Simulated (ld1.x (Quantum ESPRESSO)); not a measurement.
# Pseudopotential generation for Ra (Z = 88): TM, LDA (PZ), scalar-relativistic.

ld1.x (Quantum ESPRESSO) 7.5 input, shortened:

```
&input
   title='Ra', zed=88., rel=1, dft='PZ', iswitch=3,
   config='[Rn] 6d0 7s1 7p0'
 /
 &inputp
   pseudotype=2, tm=.true., lloc=1,
   nlcc=.false.
 /
3
7S  1  0   1.00   0.00  3.70  3.70  0.0
6D  3  2   0.00   0.00  4.86  4.86  0.0
7P  2  1   0.00   0.00  3.55  3.55  0.0
 &test
   configts(1)='6d0 7s1 7p0'
 /
```

Question: Does the generator finish with these settings?

Answer: Yes, a potential is produced and its reference levels are reproduced.

Question: Estimate the cutoffs (Ry, on a coarse ladder) from which the occupation-weighted sum of valence levels, in a spherical-Bessel basis at the reference potential, stays within 10 and 1 mRy of its value at 400 Ry.

Answer: 6 Ry and 6 Ry.

Question: Does the potential have ghost states?

Answer: Ghost states, extra bound levels that the all-electron valence spectrum of the same l lacks: s at -53.5 eV, p at -2.04 eV. A true bound ghost makes a file unfit for plane-wave use. The logarithmic derivative shows an extra or strongly shifted pseudo pole above the reference energy (p near -0.15 Ry).

Question: Tests: 6d0 7s2 7p0; 6d0 7s1.5 7p0; 6d0 7s1 7p1; 6d0 7s0 7p1; 6d1 7s1 7p0; 6d1 7s0 7p0; 6d0.5 7s1.5 7p0. Which has the largest error in its energy relative to the reference configuration, and how large is it?

Answer: 6d0 7s0 7p1, with -1325 meV (all-electron minus pseudo) on +3.18 eV.

Cost: the calculation behind this needed 2.4 s of wall time on one thread (processor not recorded).
